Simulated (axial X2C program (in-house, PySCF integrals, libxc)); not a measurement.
## Estimating the spin–orbit splitting of the π levels of TsF

Computed with an axial X2C code built on PySCF integrals. Spin-free means the one-electron spin-free X2C Hamiltonian; two-component (2c) means X2C with spin–orbit coupling and atomic mean-field two-electron Coulomb and Gaunt terms, so the difference of the two also holds small scalar two-electron terms. Basis: Ts dyall-cv3z [14s16p11d8f1g], F dyall-av3z [7s6p3d2f] (cores contracted in-house); Gaussian nuclei, density fitting, unrestricted open shells. Masses: Ts 294 u (mass number), F 18.998 u.

Hartree–Fock at 2.225 Å, closed shell. Valence p splittings ε(p3/2) − ε(p1/2) of spherical Dirac–Hartree–Fock atoms with fractionally filled p shells: Ts 7p 9.750 eV, F 2p 0.072 eV.

| filled π level (eV), spin-free | F p share | Ts p share |
| --- | --- | --- |
| -15.86 | 0.96 | 0.03 |

Question: In first order a p shell splits by 3ζ/2 and a π orbital by ζ. Estimate the splitting of each π level from the shares.

Answer: level -15.86 eV: (2/3) × (0.96 × 0.072 + 0.03 × 9.750) = 0.22 eV.

The two-component Hartree–Fock calculation gives:

| ε(ω = 1/2) (eV) | σ share of it | ε(ω = 3/2) (eV) | splitting (eV) | estimate (eV) |
| --- | --- | --- | --- | --- |
| -14.039 | 0.04 | -14.299 | -0.26 | 0.22 |

The estimate leaves out the mixing of π1/2 with σ1/2 levels, which pushes the ω = 1/2 spinor up or down, the d and f parts of the orbital, small shares of the strongly split outer-core p shell of a metal, the Gaunt term (absent from the atomic values), and the change of the atomic p orbitals with charge; Löwdin shares depend on the basis.

Time and hardware: 3 timed runs behind this (inputs of 2 atoms) needed 3.4 to 44 s of wall time each, on one thread of Intel Xeon at 2.3 GHz. The hosts were shared with other jobs.
